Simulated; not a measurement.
Harmonic frequencies (cm⁻¹) at PBE0-D4/def2-TZVP from the program: 90, 121, 137, 153, 173, 182, 217, 401, 636, 657, 673, 875, 894, 3870, 3876.

Each molecule was computed in one conformer, which needn't be the lowest.

Task: Which molecule is it?
A. `N#[C][SnH2][C]#N`
B. `[OH][Sn]([OH])([F])[Cl]`
C. `N#[C][Sn]([Cl])([Cl])[Cl]`
D. `[SH][SnH2][Cl]`

Result: B.

Wall-clock times of runs on species here: PBE0-D4/def2-TZVP vibrational analysis (4 runs), 63 s to 2.7 min each. They ran on 2 to 4 threads of various AMD EPYC and Arm Neoverse processors (where recorded), plus one NVIDIA H100 GPU for one of the runs. Some shared hosts and GPUs; development build.
